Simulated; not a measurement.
Calculated with an electronic-structure code (gas phase, PBE0-D4/def2-TZVP geometries, no zero-point term in ΔE). CCSD(T)/CBS is the MP2 limit (def2-TZVPP, def2-QZVPP) plus CCSD(T) − MP2 in def2-TZVPP, frozen cores. This one scheme is used for every species. Double bonds are as drawn, so ΔE can hold a change between cis and trans. DFT in def2-TZVPP. Each species was taken in one conformer, which may not be the lowest. Close contacts that the SMILES don't draw, and that count in the energies: F···B 1.81 Å in `B/C=C(/B)CF`.

Consider the hydrogenolysis of a C–C bond: `B/C=C(/B)CF` + H₂ → `B/C=C/B` + `CF`.

`B/C=C(/B)CF`:

Cartesian coordinates in Å:
```
B 1.231 -0.507 1.404
C 0.092 -0.977 0.455
C -0.435 -0.072 -0.402
B -1.551 -0.390 -1.386
C 0.191 1.276 -0.286
F 1.196 1.178 0.742
H 0.969 -0.299 2.556
H 2.360 -0.823 1.147
H -0.304 -1.989 0.441
H -1.992 0.440 -2.132
H -1.995 -1.500 -1.411
H -0.489 2.060 0.052
H 0.726 1.603 -1.179
```

H₂:

```xyz
2

H    -0.065   -0.203    0.306
H     0.065    0.203   -0.306
```

`B/C=C/B`:

Cartesian coordinates in Å:
```
B 1.606 0.007 -1.150
C 0.397 -0.465 -0.314
C -0.541 0.407 0.120
B -1.565 0.009 1.205
H 1.524 1.036 -1.757
H 2.627 -0.616 -1.180
H 0.324 -1.492 0.047
H -0.470 1.433 -0.243
H -2.094 0.831 1.896
H -1.809 -1.150 1.375
```

`CF`:

Cartesian coordinates in Å:
```
C -0.054 0.028 -0.006
F 1.161 -0.605 0.133
H -0.664 -0.524 -0.724
H 0.113 1.046 -0.367
H -0.555 0.056 0.964
```

```tsv
level	ΔE (kcal/mol)
r2SCAN-D4	-0.4
PBE0-D4	-2.5
ωB97M-V	-2.5
PBE	-2.1
r2SCAN	-0.9
SCS-MP2/def2-TZVPP	-6.1
HF/def2-QZVPP	-16.3
HF/CBS(def2)	-16.4
```

Problem. What does CCSD(T)/CBS give? (Estimate.)

Solution. The calculation gave: -4.7 kcal/mol. The listed levels differ from it by 4.3, 2.2, 2.2, 2.6, 3.8, -1.4, -11.6, -11.7 kcal/mol.

Largest T1 diagnostic among the species: 0.013.

From PBE to PBE0 (25 % exact exchange), in def2-TZVPP and without D4, ΔE moves by −2.1 kcal/mol. The D4 term adds +3.1 kcal/mol with B3LYP and +1.7 kcal/mol with PBE0; it sums over pairs of atoms, weighted by their polarisabilities, and B3LYP, whose exchange is more repulsive, gets the larger term. In def2-TZVPP, CCSD(T) changes the Hartree–Fock value by +11.7 kcal/mol (the triples alone add +2.2 kcal/mol) and MP2 changes it by +12.9 kcal/mol.

B3LYP here is the variant with VWN-RPA as its local correlation; programs differ in this.

CCSD(T)/CBS has its own doubt, a few kJ/mol and more with outer-core shells, so smaller differences from it don't rank the levels.

Wall-clock times of runs on species here (2 to 13 atoms): PBE0-D4/def2-TZVPP single point (4 runs), 0.05 to 3.7 s each on 2 to 4 threads; r2SCAN-D4/def2-TZVPP single point (4 runs), 0.2 to 6 s each on 2 to 4 threads; wB97M-V/def2-TZVPP single point (4 runs), 0.15 to 14 s each on 2 to 4 threads; CCSD(T)/def2-QZVPP single point (2 runs), 0.15 to 16 s each on 2 threads; PBE0-D4/def2-TZVP relaxation (4 runs), 0.15 to 61 s each on 2 to 4 threads; CCSD(T)/def2-TZVPP single point (4 runs), 0.1 s to 5.2 min each on 2 to 4 threads. The processor was Arm Neoverse V1 (where recorded). Some hosts were shared, so the times are rough. The program was a development build.
